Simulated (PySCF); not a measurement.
**One molecule, a ladder of functionals, a line**

Molecule: `InChI=1S/C2H.CH3O.FH.Ga/c2*1-2;;/h1H;1H3;1H;/q;-1;;+2/p-1`.

Structure with atom numbers: `[CH:1]#[C:2][Ga:3]([F:4])[O:5][CH3:6]` (H(Xn): hydrogen on atom n).

GIAO shieldings (ppm, equivalent atoms averaged) in PySCF 2.14 on the PBE0-D3(BJ)/def2-SVP geometry, basis pcSseg-2, gas phase, non-relativistic:

```csv
functional,exact exchange (%),σ(C2),σ(C6),σ(Ga3),σ(F4)
BLYP,0,95.9,114.2,1461.2,323.4
BP86,0,99.0,118.7,1461.4,323.7
PBE,0,98.8,119.1,1470.2,325.9
B3LYP,20,98.1,120.4,1514.4,350.6
mPW1PW91,25,101.1,125.6,1536.3,359.1
BHandHLYP,50,101.6,128.2,1593.5,382.2
HF,100,108.7,139.7,1715.2,419.8
```

(1) Fit each shielding as a line in the percentage of exact exchange.

(2) What does the line predict for PBE0 (25 %), and what does the run give?

Results:

(1) σ(C2) = 97.5 + 0.11 x (rms 1.3 ppm); σ(C6) = 117.5 + 0.22 x (rms 1.8 ppm); σ(Ga3) = 1465.9 + 2.52 x (rms 4.3 ppm); σ(F4) = 327.9 + 0.97 x (rms 4.8 ppm). The functionals also differ in their semilocal parts, which the line can't hold; Hartree–Fock has no correlation at all.

(2) σ(C2): 100.2 predicted, 101.6 computed; σ(C6): 123.0 predicted, 126.2 computed; σ(Ga3): 1528.9 predicted, 1538.2 computed; σ(F4): 352.1 predicted, 359.2 computed ppm.

Timing: 8 timed runs behind this (inputs of 10 atoms) took 33 to 61 s of wall time each (median 50 s), on one thread of Arm Neoverse V1. Of these: HF/pcSseg-2 NMR shielding, 33 s; BHandHLYP/pcSseg-2 NMR shielding, 49 s; BLYP/pcSseg-2 NMR shielding, 60 s; PBE/pcSseg-2 NMR shielding, 61 s. This isn't a like-for-like benchmark. The hosts were shared, so the times are rough.
